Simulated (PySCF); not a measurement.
C3H3F3, SMILES C(=C/C(F)F)/F.

Geometry: PBE0-D3(BJ)/def2-SVP. Other conformers were not sampled.

Two levels are set side by side: PBE/def2-TZVP (PySCF) and M06-2X/def2-TZVP (PySCF). Same geometry, gas phase. Differences are taken from unrounded values.

```tsv
quantity	PBE
orbital gap (eV)	5.45
highest occupied level (eV)	-6.97
lowest empty level (eV)	-1.52
dipole moment (D)	2.08
mean polarisability (bohr³)	39.2
```

These are the PBE values. What does M06-2X give? (An estimate is asked for; the answer gives what the named calculation found.)


| quantity | M06-2X | PBE minus M06-2X |
|---|---|---|
| orbital gap (eV) | 10.09 | -4.64 |
| highest occupied level (eV) | -9.64 | 2.67 |
| lowest empty level (eV) | 0.45 | -1.97 |
| dipole moment (D) | 2.30 | -0.22 |
| mean polarisability (bohr³) | 37.2 | 2.0 |

PBE's occupied levels lie high since its potential decays too fast outside the molecule; exact exchange lowers them and widens the gap. Loosely held outer electrons make PBE densities more polarisable. Differences between two approximate levels are no errors against the true value.

Rough cost on one machine, each run with all the roots and properties that it gave: M06-2X against PBE about 4 times.
